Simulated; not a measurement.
Geometry (Å), basis def2-SVPD:
```xyz
4

Bi     0.00000     0.00000     0.00000
F     -1.73298    -1.14049     0.05548
F     -0.05354     1.99694     0.56246
F      1.78652    -0.85645    -0.61793
```

Output of a run of the program:

```
WARN dft: RAYON_NUM_THREADS=1 ignored (pool sized by the plan → 1); use --threads N
Functional definition: HF
integrals: 0.23 GiB planned
1070 factors; integrals over basis functions are off by at most 1.0e-4 eV
mean field: 0.42 GiB planned
mean field evaluation 1: about -13916.5341 eV, gradient 3.1e1 eV
mean field evaluation 2: about -13916.5479 eV, gradient 3.1e1 eV
mean field evaluation 4: about -13920.4458 eV, gradient 2.5e0 eV
mean field evaluation 8: about -13920.5494 eV, gradient 2.5e-1 eV
mean field evaluation 16: about -13920.5031 eV, gradient 1.1e0 eV
mean field evaluation 32: about -13918.7505 eV, gradient 1.8e0 eV
mean field evaluation 64: about -13917.1714 eV, gradient 1.2e0 eV
mean field evaluation 96: about -13917.0688 eV, gradient 1.3e0 eV
mean field -13920.55096033 eV, -511.5708121038 hartree, gradient 3.2e-6 eV, S^2 2.089804; 6 other end points of the search recorded, 0 dependent functions left out
determinant -13920.55096033 eV, -511.5708121038 hartree, with singles and doubles -13939.30252330 eV, -512.2599193325 hartree
determinant -13918.82418829 eV, -511.5073544018 hartree, with singles and doubles -13936.43615010 eV, -512.1545820606 hartree
determinant -13918.75953256 eV, -511.5049783475 hartree, with singles and doubles -13936.38749644 eV, -512.1527940713 hartree
determinant -13917.21433166 eV, -511.4481932618 hartree, with singles and doubles -13936.25710420 eV, -512.1480022448 hartree
determinant -13917.10842118 eV, -511.4443011236 hartree, with singles and doubles -13936.19042201 eV, -512.1455517196 hartree
12 core orbitals not correlated, not the lowest: weight in the atoms' cores, before any rotation towards them, 0.747 or more for the frozen orbitals, at most 0.251 for the correlated occupied ones
reference -13920.55096033 eV, -511.5708121038 hartree; 14, 12 occupied and 75, 77 virtual orbitals, 1070 factors
densities: 1.27 GiB planned
second order -18.60389898 eV of doubles, -0.00000000 eV of singles
coupled cluster: 0.86 GiB planned
cycle   1  -18.73748596 eV  change   -3.8e-1 eV  update   3.9e-2
cycle   2  -18.78724221 eV  change   -5.0e-2 eV  update   1.0e-2
cycle   3  -18.79044433 eV  change   -3.2e-3 eV  update   5.9e-3
cycle   4  -18.79289306 eV  change   -2.4e-3 eV  update   1.3e-3
cycle   5  -18.79316218 eV  change   -2.7e-4 eV  update   5.2e-4
cycle   6  -18.79331093 eV  change   -1.5e-4 eV  update   1.6e-4
cycle   7  -18.79331596 eV  change   -5.0e-6 eV  update   6.4e-5
cycle   8  -18.79334304 eV  change   -2.7e-5 eV  update   1.9e-5
cycle   9  -18.79333654 eV  change    6.5e-6 eV  update   9.2e-6
cycle  10  -18.79333966 eV  change   -3.1e-6 eV  update   3.7e-6
cycle  11  -18.79333907 eV  change    5.9e-7 eV  update   2.4e-6
cycle  12  -18.79333906 eV  change    3.3e-9 eV  update   1.4e-6
cycle  13  -18.79333947 eV  change   -4.1e-7 eV  update   9.8e-7
cycle  14  -18.79333900 eV  change    4.7e-7 eV  update   4.8e-7
perturbative correction -0.54899826 eV, -0.0201753139 hartree
the calculation of the forces begins
Total energy: -13939.89329759 eV, -512.2816298874 hartree
Atom 0 at     0.000000    -0.000000     0.000000 Å, force     0.000001     0.000000    -0.000000 eV/Å
Atom 1 at    -1.732976    -1.140486     0.055477 Å, force    -0.242935    -0.159877     0.007777 eV/Å
Atom 2 at    -0.053539     1.996940     0.562458 Å, force    -0.007505     0.279937     0.078847 eV/Å
Atom 3 at     1.786516    -0.856453    -0.617935 Å, force     0.250439    -0.120060    -0.086624 eV/Å
Dipole moment:    -0.000000    -0.000000     0.000000 e Å
```

Question: Write an input that produces this run.

Answer: This is not unique; one that fits is 
Input:
```yaml
crystal:
  periodic: [false, false, false]
  atoms:
    - {symbol: Bi, position_ang: [0.00000000, -0.00000000, 0.00000000]}
    - {symbol: F, position_ang: [-1.73297608, -1.14048650, 0.05547693]}
    - {symbol: F, position_ang: [-0.05353946, 1.99693961, 0.56245796]}
    - {symbol: F, position_ang: [1.78651554, -0.85645311, -0.61793489]}
basis:
  gaussian:
    orbitals: def2-SVPD
magnetization: {spin_polarized: true, initial_magnetization: 2}
correlation: {method: ccsd_t, electrons: outside_noble_gas}
output: {forces: true}
```
